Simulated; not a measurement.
Reactions of CH7BOSi (`OCB[SiH3]`).

Computed with an electronic-structure code on PBE0-D4/def2-TZVP structures; ΔE is electronic, products minus reactants. CCSD(T)/CBS adds triple-zeta CCSD(T) − MP2 to the extrapolated MP2 energy (def2 sets, frozen cores). This one scheme is used for every species. Functionals use def2-TZVPP. def2 core potentials past Kr. For Ge, Sn outer-core shells are correlated without core-valence functions, which leaves a few kJ/mol of doubt a bond. Scalar relativity is left out up to krypton. Each species was taken in one conformer, which may not be the lowest. Close contacts that the SMILES don't draw, and that count in the energies: O···B 1.68 Å in `BCO`.

| reaction | CCSD(T)/CBS(def2) (kcal/mol) |
| --- | --- |
| `OCB[SiH3]` + `[SiH3]S` → `[SiH3]BS[SiH3]` + CH₃OH | -23.7 |
| `OCB[SiH3]` + `[SiH3]S` → `[SiH3]BCS[SiH3]` + H₂O | -12.2 |
| `OCB[SiH3]` + `CC[BH][GeH3]` → `CCBB[SiH3]` + `O[CH2][GeH3]` | 4.5 |
| `OCB[SiH3]` + `C[O][Al]([OH])[OH]` → `[OH][Al]([OH])[O][SiH3]` + `CBCO` | -57.1 |
| `OCB[SiH3]` + H₂O → `OBCO` + SiH₄ | ? |
| `OCB[SiH3]` + `OCO` → `OCOB[SiH3]` + CH₃OH | ? |
| `OCB[SiH3]` + `CC(F)S` → `CC(F)S[SiH3]` + `BCO` | -16.4 |
| `OCB[SiH3]` + `C[NH][SnH3]` → `[SiH3][NH][SnH3]` + `CBCO` | ? |
| `OCB[SiH3]` + `C[CH2][GeH]([F])[Cl]` → `C[CH2][GeH]([SiH3])[Cl]` + `OCBF` | -27.6 |
| `OCB[SiH3]` + `BSCS` → `BSCB[SiH3]` + `OCS` | -2.0 |

Problem. Fill in the missing values. (Estimate.)

Solution. The program gave: `OCB[SiH3]` + H₂O → `OBCO` + SiH₄: -39.4 kcal/mol; `OCB[SiH3]` + `OCO` → `OCOB[SiH3]` + CH₃OH: -31.5 kcal/mol; `OCB[SiH3]` + `C[NH][SnH3]` → `[SiH3][NH][SnH3]` + `CBCO`: -40.8 kcal/mol.

Largest T1 diagnostic: 0.015, for `[SiH3]BS[SiH3]`.

Wall-clock times of runs on species here (3 to 15 atoms): PBE0-D4/def2-TZVPP single point (27 runs), 0.2 to 14 s each; PBE0-D4/def2-TZVP vibrational analysis (17 runs), 0.8 s to 4.3 min each. They ran on 2 to 4 threads of various AMD EPYC, Arm Neoverse and Intel Xeon processors (where recorded). Some hosts were shared with other jobs. The program was a development build.
